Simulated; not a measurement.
`C=C(C)BC` and `C=C(C)B(C)F` differ in one atom or group.

PBE0-D4/def2-TZVP geometries, multiplicity 1. Each molecule was computed in one conformer, which needn't be the lowest.

```json
{"property": "HOMO–LUMO gap (PBE/def2-TZVPP) / eV", "`C=C(C)BC`": "4.22"}
{"property": "HOMO energy (PBE/def2-TZVPP) / eV", "`C=C(C)BC`": "-6.67"}
{"property": "size of the dipole moment (PBE/def2-TZVPP) / D", "`C=C(C)BC`": "0.73"}
{"property": "HOMO–LUMO gap (ωB97M-V/def2-TZVPP) / eV", "`C=C(C)BC`": "10.47"}
{"property": "size of the dipole moment (ωB97M-V/def2-TZVPP) / D", "`C=C(C)BC`": "0.64"}
{"property": "HOMO energy (ωB97M-V/def2-TZVPP) / eV", "`C=C(C)BC`": "-9.92"}
```

(1) Give the same properties after the change, and the shifts. (Estimate.)

## Answers

(1) The calculation gave: 
```
                                          property  `C=C(C)B(C)F`  shift
               HOMO–LUMO gap (PBE/def2-TZVPP) / eV           4.46   0.24
                 HOMO energy (PBE/def2-TZVPP) / eV          -6.61   0.06
    size of the dipole moment (PBE/def2-TZVPP) / D           1.44   0.71
           HOMO–LUMO gap (ωB97M-V/def2-TZVPP) / eV          10.84   0.37
size of the dipole moment (ωB97M-V/def2-TZVPP) / D           1.44   0.80
             HOMO energy (ωB97M-V/def2-TZVPP) / eV          -9.93  -0.01
```

Dipoles are sizes alone; their direction can turn.

Positive LUMOs are unbound, so they and the gaps depend on the basis.

Wall times of runs on species here (14 atoms): PBE0-D4/def2-TZVPP single point (2 runs), 2.5 to 3.6 s each; B97M-V/def2-TZVPP single point, 9 s; wB97M-V/def2-TZVPP single point (2 runs), 11 to 13 s each; PBE0-D4/def2-TZVP relaxation (2 runs), 31 to 55 s each; PBE0-D4/def2-TZVP vibrational analysis, 4.3 min. They ran on 4 threads of Arm Neoverse V2 or Intel Xeon Platinum 8259CL. The hosts were shared, so the times are rough. The program was a development build.
